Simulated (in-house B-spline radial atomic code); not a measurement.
Spin-orbit splittings of orbital energies (j = l + 1/2 less j = l - 1/2) and ratios of mean radii (lower j over upper j) along the 102-electron series, configuration [Rn] 5f14 6d2. Computed with a radial B-spline atomic code at the basis-set limit: Dirac-Hartree-Fock, average of the configuration, finite nuclei.

For ions that NIST doesn't list, the configuration is carried over from the isoelectronic series.

| ion | Z | splitting of 6d (eV) | radius ratio of 6d | splitting of 6p (eV) | radius ratio of 6p | splitting of 5d (eV) | radius ratio of 5d |
| --- | --- | --- | --- | --- | --- | --- | --- |
| Db3+ | 105 | 1.1928 | 0.95373 | 25.321 | 0.83361 | 20.455 | 0.96103 |
| Sg4+ | 106 | ? | ? | ? | ? | ? | ? |
| Bh5+ | 107 | ? | ? | ? | ? | ? | ? |
| Hs6+ | 108 | 2.658 | 0.95882 | 34.896 | 0.84152 | 24.58 | 0.9602 |
| Mt7+ | 109 | 3.2038 | 0.95977 | 38.662 | 0.84265 | 26.11 | 0.95992 |
| Ds8+ | 110 | 3.7806 | 0.96049 | 42.732 | 0.84323 | 27.718 | 0.95964 |
| Rg9+ | 111 | 4.3899 | 0.96104 | 47.12 | 0.84334 | 29.408 | 0.95935 |
| Cn10+ | 112 | 5.0329 | 0.96146 | 51.839 | 0.84304 | 31.18 | 0.95905 |
| Fl12+ | 114 | 6.4254 | 0.96199 | 62.353 | 0.84144 | 34.981 | 0.95841 |
| Mc13+ | 115 | ? | ? | ? | ? | ? | ? |
| Lv14+ | 116 | 7.9681 | 0.96221 | 74.448 | 0.8387 | 39.135 | 0.95772 |
| Ts15+ | 117 | 8.7987 | 0.96223 | 81.151 | 0.83696 | 41.351 | 0.95736 |
| Og16+ | 118 | 9.6705 | 0.96221 | 88.33 | 0.835 | 43.662 | 0.95699 |

**Question.** Fill in the row of Sg4+.

**Answer.** splitting of 6d (eV): 1.6539; radius ratio of 6d: 0.95594; splitting of 6p (eV): 28.229; radius ratio of 6p: 0.83713; splitting of 5d (eV): 21.754; radius ratio of 5d: 0.96075.

**Question.** Fill in the row of Bh5+.

**Answer.** splitting of 6d (eV): 2.1419; radius ratio of 6d: 0.95758; splitting of 6p (eV): 31.42; radius ratio of 6p: 0.83973; splitting of 5d (eV): 23.129; radius ratio of 5d: 0.96047.

**Question.** Fill in the row of Mc13+.

**Answer.** splitting of 6d (eV): 7.1773; radius ratio of 6d: 0.96213; splitting of 6p (eV): 68.192; radius ratio of 6p: 0.84019; splitting of 5d (eV): 37.013; radius ratio of 5d: 0.95807.

**Question.** With what power of Z does the column «splitting of 6p (eV)» change over this range?

**Answer.** A fit of the logarithm of its size against log Z from Z = 105 to 118 has slope 10.69. An unscreened hydrogenic electron would give 4 at low Z; screening makes the apparent power larger near the neutral end, and relativity raises it again at high Z.

Run times: 13 timed runs behind this took 1.4 to 2.2 s of wall time each (median 1.8 s), on one thread (processor not recorded).
